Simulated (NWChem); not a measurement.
|  | SMILES | formula | geometry optimised at |
|---|---|---|---|
| A | [F][InH2] | InH2F | PBE-D3(BJ)/def2-SVP |
| B | [Cl][InH][Cl] | InHCl2 | PBE0/def2-SVP |
| C | B(O)C#C | C2H3BO | PBE0/def2-SVP |
| D | [ZnH][SeH] | ZnH2Se | PBE-D3(BJ)/def2-SVP |

Task: Rank by static isotropic polarisability, lowest first, as NWChem gives it at PBE/def2-SVPD; def2 core potentials past Kr. Flexible species stand in one conformer each, which need not be the lowest.

Result: A (39.0 bohr³), C (43.7 bohr³), D (60.2 bohr³), B (67.6 bohr³)
